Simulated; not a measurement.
Results of a calculation; reference values are marked as such.
Kinetic energies: the exact non-interacting value of the Kohn-Sham orbitals and orbital-free approximations, as 100 (|E| - |E exact|)/|E exact|, negative where the magnitude is too small. Species: Kr [Kr]; Os3+ [Xe] 4f14 5d5; Lr2+ [Rn] 5f14 7s1; Hg2+ [Xe] 4f14 5d10; As4+ [Ar] 3d10 4s1. Code: a radial shooting solver on a logarithmic mesh with Libxc functionals. Model: non-relativistic Kohn-Sham, LDA (Slater exchange, Perdew-Wang correlation), spin-polarised, spherical densities, point nucleus. Every spin shell is full or empty, so the densities are truly spherical. Functionals are evaluated on that one density, not self-consistently.

[
 {"functional": "exact (hartree)", "Kr": "2747.81", "Os3+": "16278.8", "Lr2+": "33542.6", "Hg2+": "18397.2", "As4+": "2226.67"},
 {"functional": "Thomas-Fermi", "Kr": "-5.88", "Os3+": "-4.72", "Lr2+": "-4.24", "Hg2+": "-4.62", "As4+": "-6.11"},
 {"functional": "von Weizsacker", "Kr": "-53.72", "Os3+": "-63.98", "Lr2+": "-67.52", "Hg2+": "-64.62", "As4+": "-52.18"},
 {"functional": "TF + vW", "Kr": "+40.40", "Os3+": "+31.30", "Lr2+": "+28.24", "Hg2+": "+30.76", "As4+": "+41.71"},
 {"functional": "TF + vW/9", "Kr": "-0.73", "Os3+": "-0.72", "Lr2+": "-0.63", "Hg2+": "-0.69", "As4+": "-0.80"},
 {"functional": "LC94", "Kr": "+0.03", "Os3+": "-0.01", "Lr2+": "+0.04", "Hg2+": "+0.01", "As4+": "-0.04"},
 {"functional": "revAPBEK", "Kr": "+0.32", "Os3+": "+0.16", "Lr2+": "+0.17", "Hg2+": "+0.17", "As4+": "+0.27"},
 {"functional": "Perdew 92", "Kr": "-0.72", "Os3+": "-0.71", "Lr2+": "-0.63", "Hg2+": "-0.68", "As4+": "-0.79"},
 {"functional": "Ernzerhof", "Kr": "-0.40", "Os3+": "-0.50", "Lr2+": "-0.45", "Hg2+": "-0.48", "As4+": "-0.42"}
]

Run times: 5 timed runs behind this took 0.23 to 0.52 s of wall time each (median 0.4 s), on one thread (processor not recorded).
